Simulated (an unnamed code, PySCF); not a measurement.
Molecule: TeCl2 (charge 0, triplet). 
Geometry from a B3LYP-D3(BJ)/def2-TZVP (unnamed code) optimisation:
```xyz
3

Te     0.0486     0.0500     0.7066
Cl     1.0466     1.2459    -1.0183
Cl    -1.1952    -1.3987    -1.1430
```
Charge 0, spin multiplicity 3.

Total electronic energies in hartree. Conventions: valence correlation only, UHF/UKS for unpaired electrons, spin-orbit terms neglected. The frozen core is the preceding noble-gas configuration, with the filled d and f shells of earlier blocks. Past Kr the def2 sets carry scalar-relativistic core potentials. CBS(X,Y): correlation extrapolated as X^-3; Hartree-Fock from the larger set. [CCSD(T)-MP2]/basis is that difference in the basis named.

```csv
level,program,energy (Eh)
SVWN5/def2-TZVPD,PySCF,-1185.10294
BP86-D3(BJ)/def2-TZVPD,PySCF + dftd3,-1188.67417
BP86-D4/def2-TZVPD,PySCF + dftd4,-1188.67242
r2SCANh-D4/def2-TZVPD,unnamed code + dftd4,-1188.47028
PW6B95-D4/def2-TZVPD,PySCF + dftd4,-1189.31443
M06-2X/def2-TZVPD,PySCF,-1188.32806
CCSD(T)/def2-SVP,unnamed code,-1186.06365
"RI-MP2/CBS(def2-TZVPP,def2-QZVPP)+[CCSD(T)-MP2]/def2-SVP",unnamed code,-1186.6712
"RI-MP2/CBS(def2-TZVPPD,def2-QZVPPD)+[CCSD(T)-MP2]/def2-TZVPPD",unnamed code,-1186.6919
```

Totals of different functionals don't rank their quality; only differences between species are comparable.
